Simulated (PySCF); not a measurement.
## A survey of 29Si NMR shifts

PySCF 2.14.0 with density-fitted response routines calculation with GFN2-xTB structure and shieldings: GIAO PBE0/pcSseg-1; relativity neglected, a single conformation, averaged over atoms made equivalent by symmetry, fast rotation or ring inversion, isolated molecule.

Shieldings were converted by a linear fit to measured shifts: 29Si: δ = 279.94 − 0.822σ (rms 8.9 ppm, 72 shifts, 25.8 ppm with the 6 outliers that the fit left out vs TMS, solution or neat liquid). Occasional misses reach two or three times the rms, and more in compound classes unlike the fitted ones.

Question: Give the 29Si shifts of `CO[Si@@H](CF)O[SiH2]C`, `CO[Si](C#N)(OC)OC`, `CC(C)O[Si@H]1CC[SiH2]N1`, `CCO[Si@]1(C[SiH3])CCN1`.

Answer: 
```csv
compound,environment,δ (ppm)
[CH3:1][O:2][Si@@H:3]([CH2:4][F:5])[O:6][SiH2:7][CH3:8],"Si7: silicon bonded to C, O, 2 H",-22.2
[CH3:1][O:2][Si@@H:3]([CH2:4][F:5])[O:6][SiH2:7][CH3:8],"Si3: silicon bonded to C, 2 O, H",-40.4
CO[Si](C#N)(OC)OC,"silicon bonded to C, 3 O",-84.1
[CH3:1][CH:2]([CH3:3])[O:4][Si@H:5]1[CH2:6][CH2:7][SiH2:8][NH:9]1,"Si5: silicon bonded to C, N, O, H, in a 5-membered ring",-15.9
[CH3:1][CH:2]([CH3:3])[O:4][Si@H:5]1[CH2:6][CH2:7][SiH2:8][NH:9]1,"Si8: silicon bonded to C, N, 2 H, in a 5-membered ring",-29.1
[CH3:1][CH2:2][O:3][Si@:4]1([CH2:5][SiH3:6])[CH2:7][CH2:8][NH:9]1,"Si4: silicon bonded to 2 C, N, O, in a 4-membered ring",-12.1
[CH3:1][CH2:2][O:3][Si@:4]1([CH2:5][SiH3:6])[CH2:7][CH2:8][NH:9]1,"Si6: silicon bonded to C, 3 H",-70.6
```

Question: Order these by 29Si shift, lowest first.
A. C#Cc1ccc2[nH]nnc2c1[SiH3]
B. C=C[SiH2]CC(=C)C#N
C. C=CC[Si@H]1C=CC=C(Cl)C1

Answer: A (-76.8 ppm, silicon bonded to C, 3 H), B (-44.5 ppm, silicon bonded to 2 C, 2 H), C (-34.3 ppm, silicon bonded to 3 C, H, in a 6-membered ring).

Timing: 7 timed runs behind this (PBE0/pcSseg-1 NMR shielding; inputs of 17 to 24 atoms) took 29 s to 2.2 min of wall time each (median 64 s), on one thread of various Arm Neoverse and Intel Xeon processors. The hosts were shared, so the times are rough.
